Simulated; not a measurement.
Lv, configuration [Rn] 5f14 6d10 7s2 7p4 (a chosen configuration; the ground configuration is not known).

Method: Dirac Kohn-Sham, BLYP, spin-unpolarised, spherical densities, finite nucleus; open shells fill j = l - 1/2 first; Fermi nuclear charge, rms radius 6.12 fm (estimated from 0.836 A^(1/3) + 0.57 fm); computed with a radial shooting solver on a logarithmic mesh with Libxc functionals.

Energy parts (Ry):
part                        energy
total                 -104482.7351
kinetic                155836.2763
electron-nucleus      -295497.8123
Hartree                 36696.7148
exchange-correlation    -1517.9139

Orbitals (lengths in bohr, moments of r in powers of bohr):
orbital  occ.  eigenvalue (Ry)      <r^2>       <r>      <r^4>  small-component weight
1s1/2       2        -15507.72  0.0001238  0.009154  4.950e-08                2.26e-01
2s1/2       2        -3208.355   0.001743   0.03748  5.759e-06                5.63e-02
2p1/2       2        -3140.341   0.001095   0.02864  2.895e-06                5.74e-02
2p3/2       4        -2161.257   0.002242   0.04280  9.977e-06                4.19e-02
3s1/2       2        -867.2784    0.01164    0.1000  0.0002101                1.98e-02
3p1/2       2        -831.0967    0.01005   0.09192  0.0001660                2.00e-02
3p3/2       4        -592.8736    0.01603    0.1172  0.0004036                1.54e-02
3d3/2       4        -533.3818    0.01168   0.09963  0.0002406                1.53e-02
3d5/2       6        -494.6787    0.01317    0.1063  0.0002987                1.44e-02
4s1/2       2        -252.5725    0.05236    0.2148   0.003929                7.80e-03
4p1/2       2        -234.1716    0.05034    0.2096   0.003720                7.77e-03
4p3/2       4        -165.4876    0.07412    0.2552   0.007928                5.99e-03
4d3/2       4        -136.3054    0.06986    0.2462   0.007401                5.75e-03
4d5/2       6        -125.6850    0.07646    0.2580   0.008813                5.41e-03
4f5/2       6        -87.49813    0.06463    0.2368   0.006997                5.05e-03
4f7/2       8        -84.33662    0.06749    0.2423   0.007585                4.90e-03
5s1/2       2        -68.20460     0.1999    0.4224    0.05538                3.02e-03
5p1/2       2        -59.71663     0.2052    0.4270    0.05920                2.93e-03
5p3/2       4        -39.52200     0.2973    0.5146     0.1239                2.20e-03
5d3/2       4        -27.01769     0.3298    0.5396     0.1580                1.95e-03
5d5/2       6        -24.23855     0.3608    0.5647     0.1891                1.81e-03
5f5/2       6         -9.31169     0.4656    0.6347     0.3492                1.38e-03
5f7/2       8         -8.68476     0.4876    0.6496     0.3839                1.33e-03
6s1/2       2        -13.73981     0.7942    0.8446     0.8751                9.58e-04
6p1/2       2        -10.49530     0.8858    0.8905      1.108                8.63e-04
6p3/2       4         -5.88512      1.373     1.109      2.700                5.73e-04
6d3/2       4         -2.03969      2.119     1.364      7.097                3.76e-04
6d5/2       6         -1.63212      2.434     1.460      9.548                3.29e-04
7s1/2       2         -1.46341      4.425     1.985      29.31                1.80e-04
7p1/2       2         -0.70457      6.449     2.377      67.46                1.22e-04
7p3/2       2         -0.25852      14.07     3.481      347.2                5.20e-05

The highest occupied level is 7p3/2 at -3.517 eV. The density falls to 0.001 e/bohr^3 at r = 4.86 bohr. Summed over all electrons, <r^2> = 96.42 bohr^2, which gives a Langevin (diamagnetic) susceptibility term of -76.4 x 10^-6 cm^3/mol.

Run time: the run behind this took 0.19 s of wall time on one thread of AMD EPYC 7R43. The host was shared, so the time is rough.
